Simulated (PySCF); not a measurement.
A mixed set of molecules. Computed with TDDFT CAM-B3LYP/def2-SVPD, vertical, gas phase, core orbitals frozen in the response in PySCF. Geometries: PBE0-D3(BJ)/def2-SVP; one conformer of each isolated species. Triplets are in the Tamm–Dancoff approximation. Atoms past krypton carry core potentials; spin–orbit coupling is left out.

Question: Rank by computed lowest singlet excitation energy, highest first.
A. `[H][Si]([H])(N)N`
B. `[O+]#[C-]->[Os+]1234([GeH3])(<-[C-]#[O+])<-[cH]5[cH]->1[cH]->2[cH-]->3[cH]->45`
C. `O=C(O)CC(F)(F)F`
D. `CCC(CC)OC(C)=O`
E. `[SiH3]C([SiH3])([SiH3])C(C)=C`
F. `C#CC(C#N)=C1[Se]C=C[Se]1`
G. `CS/C(=C\F)C(F)(F)F`
H. `[S]=[Mo]([Cl])([Cl])([Cl])[Cl]`

Answer: A (6.57 eV), E (6.42 eV), D (5.98 eV), C (5.83 eV), G (4.85 eV), B (4.52 eV), F (3.73 eV), H (2.32 eV).

```tsv
SMILES	S1 (eV)	T1 (eV)	HOMO (eV)	f (S1)	LUMO (eV)	gap (eV)	S1 mainly
[H][Si]([H])(N)N	6.57	6.23	-8.64	0.029	1.24	9.88	H→L (77%)
C=C(C)C([SiH3])([SiH3])[SiH3]	6.42	4.11	-8.35	0.200	0.84	9.19	H→L (91%)
CCC(CC)OC(C)=O	5.98	5.46	-9.45	0.001	1.18	10.63	H→L+1 (81%)
O=C(O)CC(F)(F)F	5.83	5.31	-10.38	0.000	0.47	10.85	H→L (87%)
CS/C(=C\F)C(F)(F)F	4.85	–	-8.48	0.012	-0.04	8.44	H→L (95%)
[O+]#[C-]->[Os+]1234([GeH3])(<-[C-]#[O+])<-[cH]5[cH]->1[cH]->2[cH-]->3[cH]->45	4.52	4.29	-8.01	0.000	0.21	8.22	H→L (86%)
C#CC(C#N)=C1[Se]C=C[Se]1	3.73	–	-7.26	0.000	-0.99	6.26	H→L+1 (94%)
[S]=[Mo]([Cl])([Cl])([Cl])[Cl]	2.32	1.85	-10.03	0.002	-4.41	5.62	H-2/H-1→L (≥96%)
```

H and L stand for HOMO and LUMO; a dash means that no computed state gives the value. A slash joins orbitals within 0.01 eV of each other, whose weights are summed (≥ marks a lower bound).

- `[H][Si]([H])(N)N`: Löwdin shares by element: HOMO nitrogen 59%, silicon 15%, hydrogen 7% or more (atoms not listed hold the other 19%); LUMO silicon 44%, nitrogen 17%, hydrogen 9% or more (atoms not listed hold the other 30%).
- `C=C(C)C([SiH3])([SiH3])[SiH3]`: Löwdin shares by element: HOMO carbon 71% or more, silicon 6% or more (atoms not listed hold the other 23%); LUMO carbon 34% or more, silicon 19% or more (atoms not listed hold the other 47%).
- `CCC(CC)OC(C)=O`: S1 has the pattern of n→π* at C=O.
- `O=C(O)CC(F)(F)F`: S1 has the pattern of n→π* at C=O.
- `CS/C(=C\F)C(F)(F)F`: Löwdin shares by element: HOMO sulfur 66%, carbon 19% or more; LUMO carbon 58% or more, sulfur 12%, fluorine 9% or more (atoms not listed hold the other 22%).
- `[O+]#[C-]->[Os+]1234([GeH3])(<-[C-]#[O+])<-[cH]5[cH]->1[cH]->2[cH-]->3[cH]->45`: for S1 the Löwdin share of osmium is 31% in HOMO and 20% in LUMO.
- `C#CC(C#N)=C1[Se]C=C[Se]1`: Löwdin shares by element: HOMO selenium 35%, carbon 26% or more (atoms not listed hold the other 40%); LUMO carbon 44% or more, selenium 25% (atoms not listed hold the other 31%).
- `[S]=[Mo]([Cl])([Cl])([Cl])[Cl]`: for S1 the Löwdin share of molybdenum is at most 7% in HOMO-1 and 67% in LUMO (ligand-to-metal charge transfer by this measure).

Timing: 8 timed runs behind this (TDDFT CAM-B3LYP/def2-SVPD; inputs of 6 to 23 atoms) took 5.4 s to 6.5 min of wall time each (median 2.5 min), on one thread of Arm Neoverse N1 or Arm Neoverse V1 (where recorded). Some hosts were shared with other jobs, which can slow a run.
